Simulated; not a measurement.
Q: The mean radii <r> (bohr) of the occupied orbitals of an atom or ion are listed with their occupations. Calculated with a radial shooting solver on a logarithmic mesh with Libxc functionals: scalar-relativistic Kohn-Sham, r2SCAN, spin-polarised, spherical densities, finite nucleus; meta-GGA in the generalised Kohn-Sham scheme; Fermi nuclear charge, rms radius of each element as measured or else 0.836 A^(1/3) + 0.57 fm.

orbital  occ.      <r>
1s up       1  0.01433
1s down     1  0.01433
2s up       1  0.06020
2s down     1  0.06020
2p up       3  0.05562
2p down     3  0.05562
3s up       1   0.1552
3s down     1   0.1552
3p up       3   0.1587
3p down     3   0.1587
3d up       5   0.1443
3d down     5   0.1443
4s up       1   0.3376
4s down     1   0.3376
4p up       3   0.3621
4p down     3   0.3621
4d up       5   0.3772
4d down     5   0.3772
4f up       7   0.3789
4f down     7   0.3789
5s up       1   0.7161
5s down     1   0.7161
5p up       3   0.8054
5p down     3   0.8054
5d up       5   0.9611
5d down     5   0.9609
6s up       1    1.603
6s down     1    1.605
6p up       3    1.955
6p down     3    1.959
7s up       1    4.356
7s down     1    4.134
7p up       1    5.692

Name the element and its charge. Open shells, if any, are filled with parallel spins first.

A: Z = 89, actinium, charge 0: Ac in [Rn] 7s2 7p1. The 1s radius gives Z: for a bare nucleus <r> = (2 gamma + 1)/(2Z) with gamma = sqrt(1 - (Z/c)^2), 0.01416 bohr for Z = 89, and screening makes it slightly larger (0.01433 here). The occupations add up to 89, and the charge is Z minus that.

The calculation behind this needed 0.24 s of wall time on one thread (processor not recorded).
